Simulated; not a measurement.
```yaml
crystal:
  periodic: [false, false, false]
  atoms:
    - {symbol: Pt, position_ang: [0.022684, -0.005623, 0.011483]}
    - {symbol: C, position_ang: [1.060925, 0.126687, 1.775237]}
    - {symbol: H, position_ang: [1.397120, -0.844306, 2.169860]}
    - {symbol: H, position_ang: [0.431378, 0.592950, 2.555968]}
    - {symbol: H, position_ang: [1.962743, 0.754188, 1.660288]}
    - {symbol: P, position_ang: [-0.107044, 2.281348, -0.201900]}
    - {symbol: C, position_ang: [0.674164, 3.355909, 1.052402]}
    - {symbol: C, position_ang: [0.594743, 2.858247, -1.782742]}
    - {symbol: C, position_ang: [-1.839886, 2.846290, -0.259684]}
    - {symbol: H, position_ang: [0.496732, 4.417724, 0.822605]}
    - {symbol: H, position_ang: [1.756799, 3.165768, 1.077068]}
    - {symbol: H, position_ang: [0.263637, 3.123066, 2.045349]}
    - {symbol: H, position_ang: [1.674977, 2.653832, -1.798805]}
    - {symbol: H, position_ang: [0.113672, 2.268883, -2.577518]}
    - {symbol: H, position_ang: [0.417040, 3.934133, -1.935026]}
    - {symbol: H, position_ang: [-2.339639, 2.256281, -1.042409]}
    - {symbol: H, position_ang: [-2.325366, 2.634974, 0.703972]}
    - {symbol: H, position_ang: [-1.908117, 3.922304, -0.482966]}
    - {symbol: Cl, position_ang: [-1.241478, -0.108443, -2.093026]}
    - {symbol: P, position_ang: [-0.024835, -2.305763, -0.042422]}
    - {symbol: C, position_ang: [0.721173, -2.957276, -1.573892]}
    - {symbol: C, position_ang: [0.769217, -3.281779, 1.283628]}
    - {symbol: C, position_ang: [-1.735799, -2.936013, -0.087337]}
    - {symbol: H, position_ang: [0.584941, -4.046629, -1.658160]}
    - {symbol: H, position_ang: [1.793417, -2.714367, -1.589491]}
    - {symbol: H, position_ang: [0.230855, -2.439373, -2.411592]}
    - {symbol: H, position_ang: [1.842758, -3.047312, 1.324971]}
    - {symbol: H, position_ang: [0.321677, -3.022537, 2.253993]}
    - {symbol: H, position_ang: [0.640442, -4.359510, 1.100166]}
    - {symbol: H, position_ang: [-2.243170, -2.682068, 0.854504]}
    - {symbol: H, position_ang: [-2.244254, -2.415722, -0.912672]}
    - {symbol: H, position_ang: [-1.761519, -4.025883, -0.241861]}
basis:
  gaussian: {orbitals: def2-TZVP}
total_charge: 1
magnetization: {spin_polarized: true, initial_magnetization: 1}
hamiltonian: {xc: pbe0, dispersion: d4}
scf: {omitted_lower_state_checks: [starts]}
output: {orbitals: {seedname: orbitals}}
```

```sh
$ dft run in.yaml --threads 6 --pin off --events-out ev --progress --plain --max-ram 7833MiB
```

(1) Does this run fit into the memory that it is given?

## Answers

(1) No. It has 494 basis functions, and the program plans for 8.29 GiB where 7.64 GiB are given.

Timing: the PBE0-D4/def2-TZVP single point behind this (32 atoms in its input) lasted 9 s of wall time on 6 threads of Intel Xeon at 2.7 GHz. The host was shared, so the time is rough. The program was a development build.
